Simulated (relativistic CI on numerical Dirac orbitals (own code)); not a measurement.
Radial Dirac CI calculation of U XLIV.

Command:

```sh
python run_levels.py task.json out
```

Input:

```
atom U  Z=92  charge=43  electrons=49
nucleus A=238  rms_radius_fm=5.8571
hamiltonian dirac-coulomb  breit=off  qed=on  c_scale=1
orbitals kli  potential=per-configuration
slater_scale 1
correlation none
mixing on
grid step=0.0125 r_max=4.6
scf mixing=0.4 start=green max_iterations=150 tolerance=2e-08 node_fill=0.05
configurations
  [Kr] 4d10 4f3
  [Kr] 4d10 4f2 5s
end
```

Output:

```
SCF 1: [Kr] 4d10 4f3
 iter      energy (Ha)   residual   last orbital (Ha)
    1    -26542.131169   8.37e+00   -136.91214
    2    -26810.670341   4.56e+00   -105.32290
    3    -26916.351318   2.87e-01    -75.34371
    4    -26916.913509   1.90e-01    -76.52034
    5    -26917.066177   7.66e-03    -75.34096
    6    -26917.066235   3.48e-04    -75.30117
    7    -26917.066259   1.39e-04    -75.29689
    8    -26917.066266   4.42e-06    -75.29788
    9    -26917.066266   2.05e-06    -75.29786
   10    -26917.066265   6.90e-10    -75.29784
SCF 2: [Kr] 4d10 4f2 5s
 iter      energy (Ha)   residual   last orbital (Ha)
    1    -26541.819053   8.33e+00    -90.89171
    2    -26799.825041   4.54e+00    -76.34038
    3    -26902.301736   2.74e-01    -61.85363
    4    -26902.749784   1.82e-01    -61.94879
    5    -26902.890314   6.46e-03    -61.31453
    6    -26902.890458   5.13e-04    -61.30264
    7    -26902.890484   1.47e-04    -61.30058
    8    -26902.890489   2.57e-06    -61.30088
    9    -26902.890489   1.60e-06    -61.30088
   10    -26902.890489   1.51e-08    -61.30088
orbital energies (Ha): 3d5/2 -196.6021  4s -113.3035  4p1/2 -107.6132  4p3/2 -97.8272  4d3/2 -88.8553  4d5/2 -86.9197  4f5/2 -75.8756  4f7/2 -75.2978
configuration averages (Ha): Dirac-Coulomb, Breit, QED
  4f3                         -26917.066265    0.000000   26.402438
  4f2 5s                      -26902.890489    0.000000   26.451044
levels: no., configuration, term, J, E (cm-1), weight
   1 4f3                    4I*  9/2              0.0  0.64
   2 4f3                    2D*  3/2          61077.4  0.40
   3 4f3                    4G*  5/2          98117.5  0.46
   4 4f3                    4I*  11/2        105594.9  0.89
   5 4f3                    2G*  9/2         139356.4  0.35
   6 4f3                    4I*  13/2        157267.7  0.47
   7 4f3                    4F*  5/2         160667.5  0.64
   8 4f3                    4S*  3/2         161814.0  0.40
   9 4f3                    2G*  7/2         164319.2  0.54
  10 4f3                    2K*  15/2        188749.8  0.44
  11 4f3                    4G*  7/2         189566.5  0.63
  12 4f3                    4D*  1/2         210664.5  0.58
  13 4f3                    4D*  5/2         212209.4  0.39
  14 4f3                    4D*  3/2         212296.1  0.43
lowest total energy -26891.940095 Ha
end: converged
```

Against the reference input this run has: Breit term off. The reference run ends at -26854.877823 Ha with Breit and QED terms.
